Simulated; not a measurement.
Reactions of `N[SiH](F)CO`.

Gas-phase electronic energies from the program, PBE0-D4/def2-TZVP geometries. CBS: MP2 limit from def2 TZ/QZ plus the TZ coupled-cluster correction, frozen cores. This one scheme is used for every species. Double bonds are as drawn, so ΔE can hold a change between cis and trans. Functionals use def2-TZVPP. For Ge outer-core shells are correlated without core-valence functions, which leaves a few kJ/mol of doubt a bond. Scalar relativity is left out up to krypton. One conformer a species, not always the lowest.

```csv
reaction,MP2/CBS(def2) (kcal/mol),ωB97X-V (kcal/mol),PBE0-D4 (kcal/mol)
`N[SiH](F)CO` + `O=C[SiH]([SiH3])[SiH3]` → `N[SiH](C=O)CO` + `F[SiH]([SiH3])[SiH3]`,12.2,11.0,12.1
`N[SiH](F)CO` + `N[SiH](F)S` → `N[Si@@H](F)S[Si@@H](N)F` + CH₃OH,-20.9,-18.8,-19.9
`N[SiH](F)CO` + `[OH][GeH2][F]` → `OC[SiH](O)F` + `[NH2][GeH2][F]`,-5.7,-5.3,-5.4
`N[SiH](F)CO` + `B/C=C/CC` → `B/C=C\[SiH](N)F` + `CCCO`,0.9,1.0,1.4
`N[SiH](F)CO` + BH₃ → `B[SiH](N)F` + CH₃OH,4.7,3.4,1.9
`N[SiH](F)CO` + `OB([SiH3])Cl` → `OC[SiH2]F` + `N[SiH2]B(O)Cl`,9.4,9.5,9.4
```

Q: Give the CCSD(T)/CBS values in the same order. (Best estimate.)

A: the program gave: 11.7, -19.4, -5.9, 0.2, 3.4, 9.5 kcal/mol.

Largest T1 diagnostic: 0.016, for `O=C[SiH]([SiH3])[SiH3]`.

Wall times of runs on species here: PBE0-D4/def2-TZVP vibrational analysis (13 runs), 3.5 s to 3.3 min each. They ran on 2 to 4 threads of various AMD EPYC, Arm Neoverse and Intel Xeon processors (where recorded), plus one NVIDIA H100 GPU for one of the runs. Some shared hosts and GPUs; development build.
